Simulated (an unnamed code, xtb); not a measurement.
# CH4BNaO: which of two structures lies lower

Structure I: a singlet given by its coordinates. Structure II: a singlet given by its coordinates. Both are isolated molecules in the gas phase, relaxed with B3LYP-D3(BJ)/6-311G**.

I (Å):

```xyz
8

C    -1.6684   -0.6734   -1.2612
B    -0.7309    0.3052   -0.3644
Na   -2.2891    2.2168   -1.6725
O    -0.8121    1.6110   -0.3680
H    -1.0562   -1.3010   -1.9208
H    -2.4189   -0.1795   -1.9129
H    -2.2283   -1.3676   -0.6220
H     0.0745   -0.3005    0.3299
```

Close contacts (Å): C1–B2 1.63, B2–Na3 2.79, B2–O4 1.31, Na3–O4 2.06, C1–H5 1.10, C1–H6 1.11, C1–H7 1.10, B2–H8 1.22.

II (Å):

```yaml
atoms:
  - { symbol: C, position_ang: [-1.6765, -0.9789, -1.2521] }
  - { symbol: B, position_ang: [-0.9322, 0.2689, -0.5834] }
  - { symbol: Na, position_ang: [-1.7112, 3.4343, -1.1026] }
  - { symbol: O, position_ang: [-1.2567, 1.5234, -0.8049] }
  - { symbol: H, position_ang: [-0.9667, -1.5933, -1.8226] }
  - { symbol: H, position_ang: [-2.4932, -0.6853, -1.9219] }
  - { symbol: H, position_ang: [-2.0859, -1.6454, -0.4807] }
  - { symbol: H, position_ang: [-0.0070, -0.0126, 0.1763] }
```

Close contacts (Å): C1–B2 1.60, B2–O4 1.31, Na3–O4 1.99, C1–H5 1.10, C1–H6 1.10, C1–H7 1.10, B2–H8 1.23.

Q: Estimate E(II) − E(I) at the level CCSD(T)/def2-TZVP.

A: Too close to call at this level: CCSD(T)/def2-TZVP gives E(II) − E(I) = −2.80 kJ/mol.

The same difference at several levels:

```
                level               geometry  E(II) − E(I) (kJ/mol)  departure from the last row (kJ/mol)  job, with rough time for the two
B3LYP-D3(BJ)/6-311G**  B3LYP-D3(BJ)/6-311G**                   −1.57                                 +1.24                optimisation, 30 s
         HF/def2-TZVP  B3LYP-D3(BJ)/6-311G**                  −11.73                                 −8.93           part of the CCSD(T) run
        MP2/def2-TZVP  B3LYP-D3(BJ)/6-311G**                   −3.81                                 −1.01           part of the CCSD(T) run
    CCSD(T)/def2-TZVP  B3LYP-D3(BJ)/6-311G**                   −2.80                                                      single point, 58 s
```

The largest departure from CCSD(T)/def2-TZVP is that of HF/def2-TZVP, 8.93 kJ/mol. Levels run at GFN2-xTB geometries aren't shown.

With harmonic frequencies from B3LYP-D3(BJ)/6-311G** (ideal gas, rigid rotor, one conformer each, 298.15 K, 1 atm): on the last row, ΔE + ΔZPE = −2.27 kJ/mol. A mode under 50 cm⁻¹ makes harmonic enthalpies and free energies unreliable, so none is given.

The correlated steps freeze 4 core orbitals; the last core shell of Na is correlated, in a basis made for valence electrons. Codes used: unnamed code; the last row on 2 threads of Arm Neoverse V1 on a shared host.
